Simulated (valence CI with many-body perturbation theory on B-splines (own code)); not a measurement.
Results of a calculation; reference values are marked as such.
Run record, Cf LXXXV

Level of theory: valence CI with perturbative core correlation (CI+MBPT): four valence electrons over a frozen Dirac-Fock core [Ne], a basis of 11 s, 11 p, 10 d, 8 f, 5 g, 2 h functions for each j, with the one-electron correlation potential Σ1 (screened to all orders), the two-electron term Σ2, the three-electron term Σ3, Breit, model QED; selected single and double excitations, second order for the rest, scaled by the run's own slope (own B-spline code, finite nucleus).

Command, and the settings that its task file holds:

```sh
python run_cv.py task.json out
```

```
atom Cf  Z=98  mass_number=251  rms_radius_fm=5.8435
core [Ne]
valence 3s2 3p2
avg = 1
basis = M
breit = 1
cap = 32000
capref = 2000
cscale = 1
de = 0.0
dress = 0
eps = 2e-08
extrap = 1
h = 0.27
hh = 1
l2 = 3
lcore = 6
maxit = 60
n2 = 5
natural = 1
nlev = 150
nno = [5, 5, 5, 4, 2, 1]
nroot = 36
nsp = [6, 6, 5, 4, 3, 1]
pt2 = 1
qed = 1
rpa = 1
s1 = 1
s2 = 1
s3 = 1
screen = 1
tol = 2e-05
whole = 1
```

It took 3.2 min on 1 thread of Intel(R) Xeon(R) Platinum 8175M CPU @ 2.50GHz (Skylake/Cascade Lake) (shared host).

Log. The first blocks belong to the next ion, which gives the ionisation energy. Fields: 2J, parity (1 odd), roots, reference size, generating configurations, candidates as configurations/state functions, variational space P, stored matrix elements, Davidson steps; e2 is the range of second-order energies in hartree. The first line gives the box (bohr), its intervals, the orbitals and the steps of their self-consistent field. Window is the range of levels sought, series limit the energy at which the first omitted orbital would enter, core excitation an estimate of the first excitation out of the core, left out the lowest levels not solved, and shifts from estimates the range by which levels moved from their first estimate, all in cm⁻¹.

```
rmax 2.2 intervals 55 orbitals 83 references ['3s2 3p2', '3s2 3p 3d', '3s 3p3', '3s2 3d2', '3s 3p2 3d'] scf 2 t 2.1
2J=1 par=1 roots 2 ref 37 generators 2 cand 3184/4631 P 2079/3121 nnz 1.8e+06 it 4
2J=1 par=1 roots 2 ref 37 generators 5 cand 2417/3552 P 2523/3822 nnz 2.7e+06 it 4
   second order: generators 7 cand 3323/5107 e2 -0.00001 -0.00000
reference levels 1216, estimated 449, window 42400995 1/cm; series limit 92217745, core excitation 117423200
2J=0 par=0 roots 13 ref 61 generators 15 cand 16698/29541 P 4162/6399 nnz 2.8e+06 it 5
2J=0 par=0 roots 13 ref 61 generators 22 cand 14267/25703 P 13311/22320 nnz 2.8e+07 it 5
   second order: generators 25 cand 14770/32475 e2 -0.00003 -0.00000
2J=2 par=0 roots 19 ref 125 generators 14 cand 20635/84262 P 1986/6400 nnz 4.4e+06 it 5
2J=2 par=0 roots 19 ref 125 generators 18 cand 19667/81067 P 8458/31992 nnz 6.9e+07 it 7
   second order: generators 22 cand 19127/92207 e2 -0.00079 -0.00025
2J=4 par=0 roots 28 ref 164 generators 22 cand 22047/120165 P 1884/6499 nnz 4.7e+06 it 6
2J=4 par=0 roots 28 ref 164 generators 27 cand 21438/118309 P 7618/31999 nnz 6.6e+07 it 8
   second order: generators 31 cand 24848/165490 e2 -0.00270 -0.00082
2J=4 par=1 roots 25 ref 165 generators 18 cand 22061/120344 P 1733/6394 nnz 4.6e+06 it 5
2J=4 par=1 roots 25 ref 165 generators 22 cand 21460/118105 P 7282/31994 nnz 7e+07 it 8
   second order: generators 27 cand 20510/126237 e2 -0.00505 -0.00079
2J=2 par=1 roots 24 ref 136 generators 17 cand 20566/84334 P 2180/6399 nnz 4.1e+06 it 5
2J=2 par=1 roots 24 ref 136 generators 25 cand 19603/81427 P 8990/32000 nnz 6.4e+07 it 6
   second order: generators 29 cand 24768/130633 e2 -0.00205 -0.00049
2J=6 par=1 roots 19 ref 138 generators 14 cand 22366/133398 P 1818/6395 nnz 4.5e+06 it 5
2J=6 par=1 roots 19 ref 138 generators 17 cand 21465/130430 P 7134/31998 nnz 7e+07 it 8
   second order: generators 26 cand 28354/226695 e2 -0.00331 -0.00120
2J=6 par=0 roots 17 ref 123 generators 10 cand 20834/122123 P 1579/6398 nnz 5e+06 it 5
2J=6 par=0 roots 17 ref 123 generators 15 cand 21626/130150 P 6419/31998 nnz 7.4e+07 it 7
   second order: generators 20 cand 25950/190040 e2 -0.00176 -0.00096
2J=0 par=1 roots 10 ref 51 generators 11 cand 16645/29184 P 3994/6397 nnz 3.1e+06 it 5
2J=0 par=1 roots 10 ref 51 generators 14 cand 14273/25336 P 13347/23759 nnz 3.4e+07 it 7
   second order: generators 17 cand 4920/7974 e2 -0.00003 -0.00000
2J=8 par=0 roots 13 ref 79 generators 12 cand 21357/124840 P 2078/6396 nnz 4.4e+06 it 5
...
2J=10 par=0 roots 3 ref 28 generators 7 cand 16186/95534 P 6466/32000 nnz 8.5e+07 it 5
   second order: generators 9 cand 11678/69933 e2 -0.00051 -0.00015
2J=10 par=1 roots 4 ref 39 generators 5 cand 16112/95474 P 2050/6391 nnz 4.3e+06 it 5
2J=10 par=1 roots 4 ref 39 generators 7 cand 16105/95671 P 6750/31994 nnz 8.1e+07 it 8
   second order: generators 10 cand 11405/70068 e2 -0.00055 -0.00026
2J=12 par=1 roots 1 ref 12 generators 2 cand 8475/51112 P 2051/6400 nnz 5.2e+06 it 4
2J=12 par=1 roots 1 ref 12 generators 2 cand 7349/47223 P 4317/19362 nnz 4.5e+07 it 4
   second order: generators 4 cand 13381/80462 e2 -0.00010 -0.00010
left out: unestimated 61458607, estimated 44646964, shifts from estimates -20 to 162
operators 3.1
```

The Davidson iterations converged.

No measured spectrum was set against this ion. As an estimate, large intervals hold to a few tenths of a per cent, small ones and those within an open d or f shell to about a per cent. Among the levels kept, up to 600 cm⁻¹ of a level comes from second order outside the variational space, and about a tenth of that is noise between levels of different J, which matters for small intervals.

```yaml
Valence_energy: -2038.813 hartree
Ionisation_energy: "13450 eV (NIST: 13450 ± 200 eV (theoretical))"
Reference_configurations_for_the_orbitals: 3s2 3p2, 3s2 3p 3d, 3s 3p3, 3s2 3d2, 3s 3p2 3d
Radial_orbitals: 83
Box_radius: 2.217 bohr
Largest_variational_space: 32000
Lowest_levels: (3s^2 3p1/2^2) J=0 0.0, (3s^2 3p1/2 3p3/2) J=1 1430.1, (3s^2 3p1/2 3p3/2) J=2 1442.1, (3s 3p1/2^2 3p3/2) J=2 1703.9, (3s 3p1/2^2 3p3/2) J=1 1735.7, (3s^2 3p1/2 3d3/2) J=2 1744.6, (3s^2 3p1/2 3d3/2) J=1 1819.4, (3s 3p1/2^2 3d3/2) J=1 2025.5, (3s 3p1/2^2 3d3/2) J=2 2036.8, (3s^2 3p1/2 3d5/2) J=2 2070.3, (3s^2 3p1/2 3d5/2) J=3 2073.9, (3s 3p1/2^2 3d5/2) J=3 2344.7, (3s 3p1/2^2 3d5/2) J=2 2365.7, (3s^2 3p3/2^2) J=2 2884.4 eV
```

Levels are named by their leading jj configuration (3d3/2^4 stands for four electrons in 3d with j = 3/2), which in mixed levels can hold well under half, so a name can repeat and another be missing.
